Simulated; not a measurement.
`C=COCC` + `N[Si](O)(F)Cl` → `CN[Si](O)(F)Cl` + `C=COC`  (substitution at a C–C bond)

Calculated with an electronic-structure code (gas phase, PBE0-D4/def2-TZVP geometries, no zero-point term in ΔE). CBS: MP2 limit from def2 TZ/QZ plus the TZ coupled-cluster correction, frozen cores. One conformer a species, not always the lowest.

```json
{"level": "HF/def2-TZVPP", "ΔE (kcal/mol)": "12.1"}
{"level": "HF/def2-QZVPP", "ΔE (kcal/mol)": "12.1"}
```

(1) What does CCSD(T)/CBS give? (An estimate is asked.)

Largest T1 diagnostic among the species: 0.012.

## Answers

(1) The calculation gave: +12.8 kcal/mol. The listed levels differ from it by -0.7, -0.7 kcal/mol.

CCSD(T)/CBS has its own doubt, a few kJ/mol and more with outer-core shells, so smaller differences from it don't rank the levels.

Wall-clock times of runs on species here: CCSD(T)/def2-TZVPP single point (4 runs), 2 to 4.9 min each. They ran on 2 to 4 threads of various AMD EPYC and Arm Neoverse processors (where recorded). Some shared hosts; development build.
